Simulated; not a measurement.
(Me2Ga-mu-Br)2 (C4H12Br2Ga2). Charge 0, multiplicity 1. Geometry r2SCAN-D4/def2-SVP, basis def2-TZVP.

Cartesian coordinates in Å:
```
Ga 1.340 -0.805 -0.800
C 0.905 -1.250 -2.654
C 2.892 -1.040 0.364
Br -0.646 -1.636 0.564
Ga -1.335 0.806 0.808
C -2.868 1.025 -0.384
C -0.935 1.264 2.666
Br 0.670 1.639 -0.528
H 1.611 -0.760 -3.344
H 0.962 -2.338 -2.812
H -0.113 -0.914 -2.898
H 3.770 -0.521 -0.054
H 3.138 -2.109 0.469
H 2.686 -0.628 1.362
H -3.114 2.092 -0.504
H -3.751 0.508 0.024
H -2.644 0.604 -1.375
H 0.085 0.946 2.926
H -1.012 2.352 2.820
H -1.642 0.764 3.347
```

| run | HOMO (eV) | LUMO (eV) |
| --- | --- | --- |
| A | -7.36 | -0.23 |
| B | -6.66 | -0.60 |
| C | -7.59 | 0.02 |
| D | -6.38 | -0.86 |

B3LYP takes the VWN-RPA correlation.

Q: The runs used B3LYP, PBE, PBE0, r2SCAN. Estimate which is which.

A: A B3LYP (20 % exact exchange); B r2SCAN (0 % exact exchange); C PBE0 (25 % exact exchange); D PBE (0 % exact exchange). Exact exchange lowers occupied and raises empty levels; among semilocal functionals meta-GGAs tend to open the gap a little, and such runs are hard to tell apart. The gap grows from 5.52 eV (PBE) to 7.61 eV (PBE0).

Run times: 4 timed runs behind this (inputs of 20 atoms) needed 10 to 45 s of wall time each, on 4 threads of Arm Neoverse V2. For example: r2SCAN-D4/def2-TZVP single point, 22 s. Launch command: `dft run in.yaml --threads 4 --pin off --events-out ev --progress --plain --max-ram 6963MiB`. The hosts were shared, and the program was a development build.
